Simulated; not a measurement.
Reactions of `C[O][SnH2][Se]C`.

Isolated molecules relaxed with PBE0-D4/def2-TZVP; ΔE leaves out vibrations. CBS: MP2 limit from def2 TZ/QZ plus the TZ coupled-cluster correction, frozen cores. This one scheme is used for every species. Triplets are unrestricted, without spin–orbit coupling. def2 core potentials past Kr. For Ge, Se, Sn outer-core shells are correlated without core-valence functions, which leaves a few kJ/mol of doubt a bond. Scalar relativity is left out up to krypton. One conformer a species, not always the lowest.

Question: Order these by ΔE at CCSD(T)/CBS, lowest first. (Estimate.)
A. `C[O][SnH2][Se]C` + H₂ → `C[SeH]` + `C[O][SnH3]`
B. `C[O][SnH2][Se]C` + `[SH][Al]([Cl])[Cl]` → `C[Se][Al]([Cl])[Cl]` + `C[O][SnH2][SH]`
C. `C[O][SnH2][Se]C` → `[CH2]` (triplet) + `C[O][SnH2][SeH]`
D. `C[O][SnH2][Se]C` + HCl → `C[Se][SnH2][Cl]` + CH₃OH
E. `C[O][SnH2][Se]C` + `C[NH][GeH2][F]` → `C[NH][SnH2][O]C` + `C[Se][GeH2][F]`

Answer: D (-17.2 kcal/mol), B (+4.3 kcal/mol), E (+10.7 kcal/mol), A (+17.6 kcal/mol), C (+102.2 kcal/mol).

Largest T1 diagnostic: 0.013, for `C[O][SnH3]`.

Wall times of runs on species here: PBE0-D4/def2-TZVP vibrational analysis (12 runs), 0.15 s to 7.6 min each. They ran on 2 to 4 threads of various AMD EPYC, Arm Neoverse and Intel Xeon processors (where recorded). Some shared hosts; development build.
